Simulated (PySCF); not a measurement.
H$_{2}$B$_{3}$Cl$_{3}$N$_{3}$, charge -1, triplet, geometry from GFN2-xTB of the parent state (a state made from the parent by changing its charge; the spin is typed, not shown lowest) (in this run its highest filled SCF level lies above zero, so its values depend strongly on the basis, on diffuse functions most of all); B3LYP/STO-3G (PySCF).

Here is a job for PySCF.
```python
from pyscf import gto, scf, dft

mol = gto.Mole()
mol.atom = '''
    Cl    3.06833210   -0.78087770   -0.22114493
    B     1.39523143   -0.24456683   -0.09728063
    N     1.03244511    1.07272525   -0.03479517
    B    -0.29520844    1.38750646    0.06020797
    Cl   -0.89170251    3.04242700    0.14778879
    N    -1.33483110    0.36323038    0.09690349
    B    -0.94591461   -0.98281881    0.03187894
    Cl   -2.17287253   -2.25764566    0.07322953
    N     0.41139037   -1.32269852   -0.06578195
    H    -2.30776230    0.62705470    0.16750697
    H     0.71031960   -2.28682052   -0.11367042
'''
mol.basis = 'sto-3g'
mol.charge = -1
mol.spin = 2
mol.verbose = 4
mol.build()

mf = dft.UKS(mol)
mf.xc = 'b3lyp'
mf.kernel()
```

It wrote (shortened):

```
PySCF version 2.14.0

[INPUT] verbose = 4
[INPUT] num. atoms = 11
[INPUT] num. electrons = 90
[INPUT] charge = -1
[INPUT] spin (= nelec alpha-beta = 2S) = 2
[INPUT] symmetry False subgroup None
[INPUT] Mole.unit = angstrom
[INPUT] Symbol           X                Y                Z      unit          X                Y                Z       unit  Magmom
[INPUT]  1 Cl     3.068332100000  -0.780877700000  -0.221144930000 AA    5.798307328212  -1.475644989780  -0.417903351536 Bohr   0.0
[INPUT]  2 B      1.395231430000  -0.244566830000  -0.097280630000 AA    2.636605283085  -0.462164327853  -0.183833747925 Bohr   0.0
[INPUT]  3 N      1.032445110000   1.072725250000  -0.034795170000 AA    1.951038496546   2.027156929406  -0.065753341758 Bohr   0.0
[INPUT]  4 B     -0.295208440000   1.387506460000   0.060207970000 AA   -0.557863101260   2.622007205465   0.113776573816 Bohr   0.0
[INPUT]  5 Cl    -0.891702510000   3.042427000000   0.147788790000 AA   -1.685073528487   5.749353783982   0.279280337381 Bohr   0.0
[INPUT]  6 N     -1.334831100000   0.363230380000   0.096903490000 AA   -2.522465201552   0.686405938322   0.183121056615 Bohr   0.0
[INPUT]  7 B     -0.945914610000  -0.982818810000   0.031878940000 AA   -1.787519550125  -1.857258380971   0.060242465741 Bohr   0.0
[INPUT]  8 Cl    -2.172872530000  -2.257645660000   0.073229530000 AA   -4.106133985291  -4.266331983713   0.138383755931 Bohr   0.0
[INPUT]  9 N      0.411390370000  -1.322698520000  -0.065781950000 AA    0.777415129583  -2.499537948168  -0.124309869440 Bohr   0.0
[INPUT] 10 H     -2.307762300000   0.627054700000   0.167506970000 AA   -4.361038707596   1.184961648121   0.316542297256 Bohr   0.0
[INPUT] 11 H      0.710319600000  -2.286820520000  -0.113670420000 AA    1.342309504911  -4.321464478835  -0.214805962264 Bohr   0.0

nuclear repulsion = 586.669479192666
number of shells = 35
number of NR pGTOs = 177
number of NR cGTOs = 59
basis = sto-3g
ecp = {}

******** <class 'pyscf.dft.uks.UKS'> ********
method = UKS
initial guess = minao
damping factor = 0
level_shift factor = 0
DIIS = <class 'pyscf.scf.diis.CDIIS'>
diis_start_cycle = 1
diis_space = 8
diis_damp = 0
SCF conv_tol = 1e-09
SCF conv_tol_grad = None
SCF max_cycles = 50
direct_scf = True
direct_scf_tol = 1e-13
number electrons alpha = 46  beta = 44
XC library pyscf.dft.libxc version 7.1.2
    S. Lehtola, C. Steigemann, M. J. T. Oliveira, and M. A. L. Marques,  SoftwareX 7, 1–5 (2018)
XC functionals = b3lyp
    P. J. Stephens, F. J. Devlin, C. F. Chabalowski, and M. J. Frisch,  J. Phys. Chem. 98, 11623 (1994)
radial grids:
    Treutler-Ahlrichs [JCP 102, 346 (1995); DOI:10.1063/1.469408] (M4) radial grids

becke partition: Becke, JCP 88, 2547 (1988); DOI:10.1063/1.454033
pruning grids: <function nwchem_prune>
grids dens level: 3
symmetrized grids: False
atomic radii adjust function: <function treutler_atomic_radii_adjust>
small_rho_cutoff = 0
Set gradient conv threshold to 3.16228e-05
tot grids = 160104
init E= -1603.48658884892

cycle= 1 E= -1602.35950096746  delta_E= 1.13  |g|= 0.513  |ddm|= 3.66

cycle= 2 E= -1600.18224678006  delta_E= 2.18  |g|= 1.56  |ddm|= 2.92

cycle= 3 E= -1602.60542773272  delta_E= -2.42  |g|= 0.273  |ddm|= 2.32

cycle= 4 E= -1602.63828249145  delta_E= -0.0329  |g|= 0.142  |ddm|= 0.251

cycle= 5 E= -1602.64840980835  delta_E= -0.0101  |g|= 0.0878  |ddm|= 0.129

cycle= 6 E= -1602.65363266552  delta_E= -0.00522  |g|= 0.0158  |ddm|= 0.142

cycle= 7 E= -1602.65373421988  delta_E= -0.000102  |g|= 0.00888  |ddm|= 0.0308

cycle= 8 E= -1602.65378762222  delta_E= -5.34e-05  |g|= 0.000829  |ddm|= 0.014

cycle= 9 E= -1602.65378826862  delta_E= -6.46e-07  |g|= 0.000347  |ddm|= 0.00208

cycle= 10 E= -1602.65378837053  delta_E= -1.02e-07  |g|= 7.34e-05  |ddm|= 0.000719

cycle= 11 E= -1602.65378837768  delta_E= -7.15e-09  |g|= 3.98e-05  |ddm|= 0.000254

cycle= 12 E= -1602.65378837828  delta_E= -6.03e-10  |g|= 3.13e-05  |ddm|= 0.000134

Extra cycle  E= -1602.65378837658  delta_E= 1.7e-09  |g|= 5.81e-05  |ddm|= 0.000177
converged SCF energy = -1602.65378837658  <S^2> = 2.0050923  2S+1 = 3.0033929
```
